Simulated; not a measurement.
The numbers below are computed, except where a source is named.
Th II, 89 electrons, occupied as [Rn] 6d1 7s1.5 7d0.5 (fractional occupations, a model configuration). Level of theory: non-relativistic Kohn-Sham, SOGGA, spin-polarised, spherical densities, point nucleus; open shells are filled with parallel spins first (spin-orbit coupling, left out, can overturn this in heavy ions); relativity is left out, which matters for an element this heavy (a radial shooting solver on a logarithmic mesh with Libxc functionals). Some entries of the table are withheld. Estimate them.

orbital,occ.,eigenvalue (eV),<1/r> (bohr^-1)
1s up,1,-95946.61,89.43
1s down,1,-95946.61,89.43
2s up,1,-16567.17,21.18
2s down,1,-16567.14,21.18
2p up,3,-16016.45,21.23
2p down,3,-16016.43,21.23
3s up,1,-4148.156,8.319
3s down,1,-4148.143,8.319
3p up,3,-3880.065,8.284
3p down,3,-3880.052,8.284
3d up,5,-3378.821,8.232
3d down,5,-3378.803,8.232
4s up,1,-1038.798,3.746
4s down,1,-1038.778,3.746
4p up,3,-916.2891,3.668
4p down,3,-916.2672,3.669
4d up,5,-688.1751,3.514
4d down,5,-688.1495,3.514
4f up,7,-373.3620,3.265
4f down,7,-373.3354,3.265
5s up,1,-234.6885,1.720
5s down,1,-234.6222,1.720
5p up,3,-188.2259,1.630
5p down,3,-188.1616,1.630
5d up,5,-107.6504,1.428
5d down,5,-107.5814,1.428
6s up,1,-45.1570,0.7498
6s down,1,-44.7219,0.7535
6p up,3,-31.8484,0.6693
6p down,3,-31.2987,0.6737
6d up,1,-12.7398,(1)
6d down,0,-11.9496,(2)
7s up,1,-9.9280,(3)
7s down,0.5,-9.1142,(4)
7p up,0,-6.9953,0.2603
7p down,0,-6.2551,0.2558
7d up,0.5,-3.3268,0.1764

Answer. 
(1) 6d up <1/r> (bohr^-1): 0.4840
(2) 6d down <1/r> (bohr^-1): 0.4878
(3) 7s up <1/r> (bohr^-1): 0.3092
(4) 7s down <1/r> (bohr^-1): 0.3064

The calculation behind this took 0.28 s of wall time on one thread of Arm Neoverse V2. The host was shared with other jobs.
